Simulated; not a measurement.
Yb(CCH)3 in a box, plane waves

DFT PBE+U, scalar-relativistic, plane waves, PAW, molecule in a box. The geometry was relaxed with Gaussian bases (PBE; Yb lcecp-1-SVP with ECP59, C def2-SVP, H def2-SVP).

```yaml
crystal:
  lattice:
    - [15.92, 0.0, 0.0]
    - [0.0, 16.99, 0.0]
    - [0.0, 0.0, 9.0]
  atoms:
    - { symbol: Yb, position: [0.42748869, 0.49990818, 0.5], spin: 1.0 }
    - { symbol: C, position: [0.57102261, 0.49990818, 0.5] }
    - { symbol: C, position: [0.64902198, 0.49990818, 0.5] }
    - { symbol: H, position: [0.71713819, 0.49990818, 0.5] }
    - { symbol: C, position: [0.35572173, 0.61638376, 0.5] }
    - { symbol: C, position: [0.31672173, 0.67967922, 0.5] }
    - { symbol: H, position: [0.28266394, 0.73495468, 0.5] }
    - { symbol: C, position: [0.35572173, 0.38343261, 0.5] }
    - { symbol: C, position: [0.31672173, 0.32013714, 0.5] }
    - { symbol: H, position: [0.28266332, 0.26486168, 0.5] }
basis:
  ecutwfc: 420
  ecutrho_ratio: 4
kpoints:
  mp_grid: { grid: [1, 1, 1] }
hamiltonian:
  xc: pbe
  hubbard: { sites: [{ species: Yb, l: f, u_eff: 5.0 }] }
scf:
  occupations: { method: gaussian, width: 0.01 }
output:
  forces: true
  eigenvalues: true
  populations: true
  hubbard: { sites: [{ species: Yb, l: f }] }
magnetization:
  spin_polarized: true
```

Command:
```sh
dft run input.yaml --threads 4 --pin off --max-ram 8192MiB --backend cpu --events-out ev --progress --plain --runs-dir out
```
It took 2.7 min on 4 threads of Arm Neoverse V1 (shared host), peak memory 1.7 GiB.

**Question.** How does the SCF go?

**Answer.** 
```
SCF iter   1: F=—  HF=-15349.028917 eV  |F-HF|=—  |Δ(HF+E_count)|=         —  Δρ=1.55e-2 (↑1.51e-2 ↓1.55e-2)
Mixer restart at iter 1: flushing history
preconditioner: auto → Resta (q_TF=auto, 1.432 Å⁻¹)  ε∞=1.3  [insulator: Δε(μ)=0.013 eV  Ē_g=9.046 eV  σ=0.010 eV  W_gap=0.65  n_s
spin=Collinear: Resta preconditioning applied to the charge; magnetization (m = ρ↑ − ρ↓) channel mixes plain (no charge-response k
SCF iter   2: F=—  HF=-15340.820352 eV  |F-HF|=—  |Δ(HF+E_count)|=    8.21e0  Δρ=7.72e-3 (↑7.72e-3 ↓7.65e-3)
...
SCF iter  74: F=—  HF=-15339.348096 eV  |F-HF|=—  |Δ(HF+E_count)|=   3.62e-7  Δρ=3.32e-6 (↑1.14e-6 ↓3.32e-6)
SCF iter  75: F=—  HF=-15339.348096 eV  |F-HF|=—  |Δ(HF+E_count)|=   9.00e-8  Δρ=1.48e-6 (↑2.59e-7 ↓1.48e-6)
SCF iter  76: F=—  HF=-15339.348096 eV  |F-HF|=—  |Δ(HF+E_count)|=   1.92e-8  Δρ=1.07e-6 (↑1.43e-7 ↓1.07e-6)
SCF iter  77: F=-15339.348096 eV  HF=-15339.348096 eV  |F-HF|=2.87e-9  |Δ(HF+E_count)|=   1.17e-9  Δρ=3.21e-7 (↑5.15e-8 ↓3.21e-7)
SCF iter  78: F=-15339.348096 eV  HF=-15339.348096 eV  |F-HF|=2.86e-9  |Δ(HF+E_count)|=  3.64e-12  Δρ=3.21e-7 (↑5.20e-8 ↓3.21e-7)
```

**Question.** Which levels lie next to the highest filled one (eV, counted from it)?

**Answer.** Filled: -0.16, -0.16, -0.15, -0.15, -0.13, -0.12, -0.10, -0.10, -0.02, 0.00. Empty: 0.44, 3.96, 4.02, 4.55, 4.55, 4.58, 4.58, 4.89.

**Question.** How is the f shell of Yb1 filled?

**Answer.** Natural occupations, full = 1; up: 1.00, 1.00, 1.00, 1.00, 1.00, 1.00, 1.00; down: 0.21, 1.00, 1.00, 1.00, 1.00, 1.00, 1.00; in all 13.18 e.

**Question.** What forces are left at this geometry, relaxed with Gaussian bases (eV/Å)?

**Answer.** 
```
Yb   0.01  0.00  0.00
C    0.87  0.00  0.00
C   -0.50  0.00  0.00
H   -0.37  0.00  0.00
C   -0.44  0.76  0.00
C    0.25 -0.44  0.00
H    0.19 -0.32  0.00
C   -0.44 -0.76  0.00
C    0.25  0.44  0.00
H    0.19  0.32  0.00
```

The open shells may stand above their lowest state.

An lcecp potential fixes the number of 4f electrons, so in runs with it no electron can move into or out of that shell.
